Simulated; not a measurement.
The numbers below are computed, except where a source is named.
All-electron atom: Po17+ in [Kr] 4d10 4f14 5s2 5p5. Level of theory: non-relativistic Kohn-Sham, LB94 model potential, spin-polarised, spherical densities, point nucleus; open shells are filled with parallel spins first (spin-orbit coupling, left out, can overturn this in heavy ions); relativity is left out, which matters for an element this heavy (a radial shooting solver on a logarithmic mesh with Libxc functionals).

Normalised radial functions P(r) = r R(r), r in bohr:

r	4f up	5p down
0.002603	0.0000	0.0095
0.003883	0.0000	0.0200
0.005793	0.0000	0.0410
0.008642	0.0001	0.0807
0.01289	0.0005	0.1489
0.01923	0.0021	0.2486
0.02869	0.0085	0.3512
0.0428	0.0321	0.3616
0.06386	0.1085	0.1347
0.09603	0.3185	-0.3267
0.1433	0.7396	-0.5127
0.2137	1.3021	0.1080
0.3188	1.6182	0.7713
0.4756	1.3432	0.0590
0.7096	0.6757	-1.1760
1.059	0.1719	-1.0455
1.579	0.0157	-0.2619
2.356	0.0003	-0.0138

4f up: eigenvalue -561.63 eV, 0 radial nodes, <r> = 0.411 bohr, 90 % of the charge inside 0.641 bohr. 5p down: eigenvalue -429.11 eV, 3 radial nodes at r = 0.0727, 0.204, 0.484 bohr, <r> = 0.864 bohr, 90 % of the charge inside 1.22 bohr.

Time and hardware: the run behind this took 0.17 s of wall time on one thread (processor not recorded).
